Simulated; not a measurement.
Reactions of CH5FSi (`C[SiH2]F`).

Isolated molecules relaxed with PBE0-D4/def2-TZVP; ΔE leaves out vibrations. CCSD(T)/CBS adds triple-zeta CCSD(T) − MP2 to the extrapolated MP2 energy (def2 sets, frozen cores). This one scheme is used for every species, atoms too. DFT in def2-TZVPP. No spin–orbit coupling; open shells (•) take unrestricted orbitals. Spin–orbit coupling would lower the free atoms: a little for F. One conformer a species, not always the lowest.

| reaction | PBE-D4 (kJ/mol) | r2SCAN-D4 (kJ/mol) | PBE0-D4 (kJ/mol) | CCSD(T)/CBS(def2) (kJ/mol) |
| --- | --- | --- | --- | --- |
| `C[SiH2]F` → `[CH2]` (triplet) + `F[SiH3]` | 494 | 468 | 486 | 486 |
| `C[SiH2]F` → H–F + `C[SiH]` | 361 | 392 | 373 | 370 |
| `C[SiH2]F` + `N[SiH3]` → `C[SiH2]N[SiH3]` + H–F | 74 | 82 | 73 | 74 |
| `C[SiH2]F` + CH₃OH → `CCO` + `F[SiH3]` | 40 | 42 | 41 | 39 |
| `C[SiH2]F` → F• + `C[SiH2]`• | 645 | 636 | 628 | 662 |
| `C[SiH2]F` + `CC(=O)O` → `C[SiH2]OC(C)=O` + H–F | 52 | 55 | 51 | 47 |
| `C[SiH2]F` + `BC(=C)O` → `BC(=C)O[SiH2]F` + CH₄ | -85 | -95 | -89 | -98 |
| `C[SiH2]F` + `FBCF` → `C[SiH2]C(F)BF` + H–F | 129 | 144 | 134 | 141 |
| `C[SiH2]F` → H• + `C[SiH]F`• | 389 | 397 | 395 | 421 |
| `C[SiH2]F` → `FC[SiH3]` | 236 | 252 | 244 | 257 |

Largest T1 diagnostic: 0.015, for `CC(=O)O`.

Wall times of runs on species here (2 to 14 atoms): PBE-D4/def2-TZVPP single point (19 runs), 0.2 to 13 s each on 2 to 4 threads, plus one NVIDIA H100 GPU for 2 of the runs; PBE0-D4/def2-TZVP vibrational analysis (16 runs), 1.2 s to 6.5 min each on 2 to 4 threads. They ran on various AMD EPYC, Arm Neoverse and Intel Xeon processors (where recorded). Some hosts and some GPUs were shared, and the program was a development build.
